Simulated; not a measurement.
The same hydrogenolysis along the group F, Cl, Br.

Computed with an electronic-structure code on PBE0-D4/def2-TZVP structures; ΔE is electronic, products minus reactants. CBS: MP2 limit from def2 TZ/QZ plus the TZ coupled-cluster correction, frozen cores. This one scheme is used for every species. DFT in def2-TZVPP. B3LYP here is the variant with VWN-RPA as its local correlation; programs differ in this. For Br outer-core shells are correlated without core-valence functions, which leaves a few kJ/mol of doubt a bond. Scalar relativity is left out up to krypton.

```json
{"reaction": "`C[C@@H]1O[C@H]1F` + H₂ → `FC1CO1` + CH₄", "revPBE-D4 (eV)": "-0.43", "B3LYP-D4 (eV)": "-0.52", "ωB97X-V (eV)": "-0.50"}
{"reaction": "`C[C@H]1O[C@@H]1Cl` + H₂ → `ClC1CO1` + CH₄", "revPBE-D4 (eV)": "-0.42", "B3LYP-D4 (eV)": "-0.51", "ωB97X-V (eV)": "-0.49"}
{"reaction": "`C[C@H]1O[C@@H]1Br` + H₂ → `BrC1CO1` + CH₄", "revPBE-D4 (eV)": "-0.42", "B3LYP-D4 (eV)": "-0.51", "ωB97X-V (eV)": "-0.49"}
```

Question: Give the CCSD(T)/CBS values in the same order. (An estimate is asked.)

Answer: the program gave: -0.49, -0.48, -0.47 eV.

Largest T1 diagnostic: 0.012, for `FC1CO1`.

Wall-clock times of runs on species here (2 to 10 atoms): revPBE-D4/def2-TZVPP single point (8 runs), 0.1 to 2.2 s each; PBE0-D4/def2-TZVP vibrational analysis (8 runs), 0.15 s to 1.9 min each. They ran on 2 to 4 threads of various AMD EPYC, Arm Neoverse and Intel Xeon processors (where recorded). Some hosts were shared, so the times are rough. The program was a development build.
